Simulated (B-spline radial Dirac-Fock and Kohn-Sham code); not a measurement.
## Ionisation of each subshell: Md⁴¹⁺

System: mendelevium as Md⁴¹⁺, [Kr] 4d10 4f14; nuclear rms radius 5.8921 fm (A = 258).

Model: multi-electron Dirac-Fock with separately optimised hole states, Breit and Lamb-shift corrections added in first order. Program: a radial finite-basis atomic code. Correlation energy is missing from these numbers. Energies are counted from the vacuum level.

All terms are in eV, carry their sign (relaxation lowers the binding energy) and add up to the binding energy; ⟨r⟩ is the mean radius of the orbital in the initial state.

```
subshell  −ε (Koopmans)  relaxation    Breit  self-energy  vacuum polarisation  binding energy  ⟨r⟩ (bohr)
       K       148183.8      -92.47  -667.54      -505.38               146.24        147064.7       0.012
      L1        30107.8      -47.71   -87.82       -88.72                25.22         29908.7       0.049
      L2        29164.0      -54.09  -145.61       -12.59                 4.24         28955.9       0.039
      L3        22992.6      -46.12   -71.50        -8.44                -0.66         22865.9       0.050
      M1         8968.1      -20.78   -18.87       -21.04                 6.05          8913.5       0.127
      M2         8536.4      -22.49   -31.16        -3.66                 1.15          8480.3       0.119
      M3         7060.4      -18.47   -14.62        -2.46                -0.19          7024.7       0.139
      M4         6398.5      -22.11   -13.80         1.04                -0.22          6363.4       0.119
      M5         6118.3      -20.83    -9.45         0.36                -0.20          6088.2       0.125
      N1         3443.3       -4.52    -5.34        -6.02                 1.74          3429.2       0.272
      N2         3241.6       -4.79    -8.53        -1.02                 0.34          3227.6       0.268
      N3         2822.8       -3.41    -3.76        -0.70                -0.05          2814.9       0.303
      N4         2507.0       -3.84    -3.24         0.25                -0.06          2500.1       0.295
      N5         2431.2       -3.44    -2.10         0.07                -0.05          2425.7       0.305
      N6         2019.7       -4.39    -1.13         0.24                -0.04          2014.4       0.283
      N7         1998.3       -4.15    -0.59         0.16                -0.04          1993.6       0.288
```

For the deepest level, K (1s), the Breit terms make up -0.454 % of the binding energy, QED -0.244 % and orbital relaxation -0.063 %.

Going to the tabulated ground configuration of the next ion removes an electron from N7 (4f7/2), computed at 1993.6 eV. NIST lists 1840 ± 90 eV as the ionisation energy of this species (theoretical), -153.65 eV from the computed value.
